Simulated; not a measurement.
The numbers below are computed, except where a source is named.
Removal energies from the astatine ion At7+, [Xe] 4f14 5d10, by Delta-SCF beside the eigenvalue of the level emptied. Level of theory: scalar-relativistic Kohn-Sham, LDA (Slater exchange, Perdew-Wang correlation), spin-polarised, spherical densities, finite nucleus; Fermi nuclear charge, rms radius of each element as measured or else 0.836 A^(1/3) + 0.57 fm (a radial shooting solver on a logarithmic mesh with Libxc functionals). Open shells are filled with parallel spins first.

\begin{tabular}{lrrr}
removed from & final configuration & Delta-SCF (eV) & -eigenvalue (eV) \\ \hline
5d & [Xe] 4f14 5d9 & 133.01 & 123.46 \\
5p & [Kr] 4d10 4f14 5s2 5p5 5d10 & 212.90 & 202.07 \\
5s & [Kr] 4d10 4f14 5s1 5p6 5d10 & 283.86 & 272.13 \\
4f & [Xe] 4f13 5d10 & 300.08 & 281.45 \\
\end{tabular}

Time and hardware: 5 timed runs behind this needed 0.21 to 0.24 s of wall time each (median 0.22 s), on one thread (processor not recorded).
